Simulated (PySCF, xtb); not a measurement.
Ligand exchange on a metal centre used in film growth or etching (Zr OCH3-Br). Isolated molecules, 0 K electronic values unless said otherwise. One relaxed conformer stands for each flexible species; it need not be the lowest.

Quantity: redistribution energy (mixed species minus the weighted end members), in kcal/mol.

Level 1: B3LYP/6-31G* (LANL2DZ on Zr) // r2SCAN-D4/def2-SVP (PySCF)
Level 2: PBE/6-31G* (LANL2DZ on Zr) // r2SCAN-D4/def2-SVP (PySCF)
Level 3: frozen-core MP2/6-31G* (LANL2DZ on Zr) // r2SCAN-D4/def2-SVP (PySCF)
Level 4: GFN2-xTB (xtb)

```tsv
species	level 1	level 2	level 3	level 4
2 of 4 OCH3 replaced by Br: [Zr(OCH3)2(Br)2]	-8.65	(withheld)	-10.1	(withheld)
3 of 4 OCH3 replaced by Br: [Zr(OCH3)(Br)3]	(withheld)	-5.90	-7.19	-15.2
1 of 4 OCH3 replaced by Br: [Zr(OCH3)3(Br)]	-6.76	-6.48	-7.89	-16.7
```

Q: Complete the blanks.

A: 
- 2 of 4 OCH3 replaced by Br: [Zr(OCH3)2(Br)2], level 2: -8.27
- 2 of 4 OCH3 replaced by Br: [Zr(OCH3)2(Br)2], level 4: -21.0
- 3 of 4 OCH3 replaced by Br: [Zr(OCH3)(Br)3], level 1: -6.18
